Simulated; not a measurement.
Results of a calculation; reference values are marked as such.
The rutherfordium ion Rf4+, configuration [Rn] 5f14. Level of theory: scalar-relativistic Kohn-Sham, r2SCAN, spin-unpolarised, spherical densities, finite nucleus; meta-GGA in the generalised Kohn-Sham scheme; Fermi nuclear charge, rms radius 5.95 fm (estimated from 0.836 A^(1/3) + 0.57 fm) (a radial shooting solver on a logarithmic mesh with Libxc functionals).

Normalised radial functions P(r) = r R(r), r in bohr:

r              6s
0.001777   0.1378
0.002371   0.1518
0.003187   0.1611
0.004251   0.1611
0.00567    0.1466
0.007562   0.1115
0.01017    0.0488
0.01356   -0.0375
0.01809   -0.1362
0.02412   -0.2162
0.03243   -0.2270
0.04326   -0.1206
0.05769    0.0935
0.07695    0.2960
0.1035     0.2774
0.138     -0.0521
0.184     -0.4137
0.2455    -0.3175
0.33       0.2936
0.4402     0.6416
0.5871     0.1402
0.783     -0.7490
1.053     -1.1410
1.404     -0.8562
1.873     -0.3872
2.498     -0.1017
3.358     -0.0127
4.479     -0.0007

6s: eigenvalue -117.52 eV, 5 radial nodes at r = 0.0121, 0.0514, 0.133, 0.290, 0.614 bohr, <r> = 1.14 bohr, 90 % of the charge inside 1.62 bohr.

The run behind this took 0.14 s of wall time on one thread (processor not recorded).
